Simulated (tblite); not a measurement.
Compound: C6H5N3.
Atom-mapped SMILES: `[CH3:1][c:2]1[cH:3][n:4][n:5][cH:6][c:7]1[C:8]#[N:9]` (hydrogens: H10, H11, H12 on C1; H13 on C3; H14 on C6)

Computed geometry: GFN2-xTB, gas phase.

**Question.** What internal coordinates does the optimisation give?

**Answer.** 
```json
{"bond": "C1–C2", "length (bohr)": "2.814", "order": "single"}
{"bond": "C2–C3", "length (bohr)": "2.647", "order": "aromatic"}
{"bond": "C3–N4", "length (bohr)": "2.486", "order": "aromatic"}
{"bond": "N4–N5", "length (bohr)": "2.458", "order": "aromatic"}
{"bond": "N5–C6", "length (bohr)": "2.480", "order": "aromatic"}
{"bond": "C6–C7", "length (bohr)": "2.658", "order": "aromatic"}
{"bond": "C7–C8", "length (bohr)": "2.672", "order": "single"}
{"bond": "C8≡N9", "length (bohr)": "2.166", "order": "triple"}
{"bond": "C2–C7", "length (bohr)": "2.638", "order": "aromatic"}
{"bond": "C1–H10, C1–H11, C1–H12", "length (bohr)": "2.058", "order": "single"}
{"bond": "C3–H13", "length (bohr)": "2.043", "order": "single"}
{"bond": "C6–H14", "length (bohr)": "2.042", "order": "single"}
```

Bonds in one row agree within 0.02 bohr and their mean is given. Orders are formal, as drawn. A selection of angles:
```json
{"angle": "C2–C1–H10", "degrees": "109.6"}
{"angle": "C2–C1–H12", "degrees": "111.1"}
{"angle": "H10–C1–H11", "degrees": "107.7"}
{"angle": "H11–C1–H12", "degrees": "109.6"}
{"angle": "C1–C2–C3", "degrees": "122.1"}
{"angle": "C1–C2–C7", "degrees": "122.9"}
{"angle": "C3–C2–C7", "degrees": "115.0"}
{"angle": "C2–C3–N4", "degrees": "123.9"}
{"angle": "C2–C3–H13", "degrees": "120.7"}
{"angle": "N4–C3–H13", "degrees": "115.4"}
{"angle": "C3–N4–N5", "degrees": "120.7"}
{"angle": "N4–N5–C6", "degrees": "120.4"}
{"angle": "N5–C6–C7", "degrees": "122.6"}
{"angle": "N5–C6–H14", "degrees": "116.3"}
{"angle": "C7–C6–H14", "degrees": "121.1"}
{"angle": "C6–C7–C8", "degrees": "120.0"}
{"angle": "C2–C7–C6", "degrees": "117.5"}
{"angle": "C2–C7–C8", "degrees": "122.5"}
{"angle": "C7–C8–N9", "degrees": "178.8"}
```

The C–C distances run from 1.396 Å (C2–C7, aromatic) to 1.489 Å (C1–C2, drawn single), a spread of 0.093 Å. N4 (pyridine-type nitrogen) is bent (angle 120.7°). The 9 heavy atoms lie in one plane (0.003 Å rms). Of the pairs four or more bonds apart, C8···H12 is among the closest relative to their van der Waals radii: 2.56 Å, 88 % of the sum of Bondi's values. The C–N distances run from 1.146 Å (C8≡N9, drawn triple) to 1.315 Å (C3–N4, aromatic), a spread of 0.169 Å. The 6-membered ring C2–C3–N4–N5–C6–C7 has internal angles of 115.0° to 123.9°; it is planar, 0.00 Å rms from its mean plane, widest ring torsion 0°.

Its GFN2-xTB frequencies are all real (lowest 17 cm⁻¹). 2 starts were optimised and ended at 0.00 and 0.03 kcal/mol (GFN2-xTB); the lowest of these is shown.
